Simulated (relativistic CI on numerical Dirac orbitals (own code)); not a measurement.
Calculated at this level of theory: Dirac-Coulomb-Breit CI, orbitals from a KLI potential per configuration, model QED, unscaled Slater integrals (own radial code, finite nucleus).

The strongest absorption lines from the ground level of an ion, among the configurations computed and to levels below about 9280 eV (vacuum wavelength in nm, gf): 0.14989 (0.074), 0.18274 (0.00019), 0.41232 (1.9), 0.42593 (0.11).

Task: Which ion is it?
A. Mt⁹³⁺
B. Ts¹⁰³⁺
C. Md⁸⁷⁺
D. Mt⁹⁵⁺

Result: D. Mt⁹⁵⁺ has 14 electrons and the ground level 3s²3p² ³P0; the strongest line goes to 3s²3p3d ³D°1. The pattern of lines fixes the number of electrons, and along that sequence the line energies rise steadily with the charge (about as its square where n changes within one kind of shell, about linearly where n is kept but much faster in heavy ions where fine structure, which grows about as Z⁴, sets the gap, and irregularly where shells cross), which fixes Z. Configurations outside the model, such as inner-shell arrays, can give stronger lines. At this charge energies of transitions that change n are usually good to better than 1 %, and those within a shell (Δn = 0) to a few per cent.

LS names give the leading component of a level, which can be under half, so a name can repeat, a term be missing and a line seem to break the LS rules.

Run time: the run behind this took 0.84 s of wall time on one thread (processor not recorded).
